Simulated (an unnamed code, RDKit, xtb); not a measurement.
Molecule: bromo selenohypobromite, SeBr$_{2}$, net charge 0, singlet state. SMILES: Br[Se]Br

Atoms: Se1, Br2, Br3. Bonds: Se1-Br2, Se1-Br3.

Optimised bond lengths (Å) and angles (degrees) at several levels: GFN-FF with xtb; UFF with RDKit; GFN1-xTB with xtb; GFN2-xTB with xtb; B3LYP-D3(BJ)/def2-TZVP with the unnamed code.

| coordinate | GFN-FF | UFF | GFN1-xTB | GFN2-xTB | B3LYP-D3(BJ)/def2-TZVP |
|---|---|---|---|---|---|
| Se1-Br2 | 2.291 | 2.377 | 2.298 | 2.300 | ___ |
| Br2-Se1-Br3 | 102.4 | 90.6 | 104.5 | 101.5 | ___ |

Problem. Complete the blanks.

Solution. 
- Se1-Br2, B3LYP-D3(BJ)/def2-TZVP: 2.336
- Br2-Se1-Br3, B3LYP-D3(BJ)/def2-TZVP: 102.9
